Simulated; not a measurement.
Spin states of SnI2, started from a rough parent molecule geometry. Each multiplicity (1, 3, 5) was relaxed separately from this start (or a copy with other small noise):

```xyz
3

Sn     0.0154    -0.0023     1.1416
I      1.0923    -1.8578    -0.5583
I     -1.1076     1.8601    -0.5834
```

Charge 0. Energies are electronic, without zero-point terms. Only these multiplicities were tried. The multiplicity alone is fixed; the spatial state is the one that the search reached.

Question: Give the order of the spin states from r2SCAN/def2-TZVP with def2 ECPs (unrestricted).

Answer: Singlet < triplet < quintet. The singlet lies lowest; the triplet follows 47.0 kcal/mol above it.

| state | ΔE (kcal/mol) | <S²> | point group | bonding | Hessian |
|---|---|---|---|---|---|
| singlet | 0.0 | 0.00 | C2v | same bonds, bent, 101° | minimum |
| triplet | 47.0 | 2.01 | C2v | same bonds, bent, 122° | minimum |
| quintet | 118.5 | 6.01 | D∞h | same bonds, linear | minimum |

- singlet: distances Sn1–I2 2.734 Å, Sn1–I3 2.735 Å; angles at Sn1 101°.
- triplet: distances Sn1–I2 2.719 Å, Sn1–I3 2.719 Å; angles at Sn1 122°.
- quintet: distances Sn1–I2 2.902 Å, Sn1–I3 2.902 Å; angles at Sn1 180°.

Spin–orbit coupling is left out, which matters for heavy atoms.
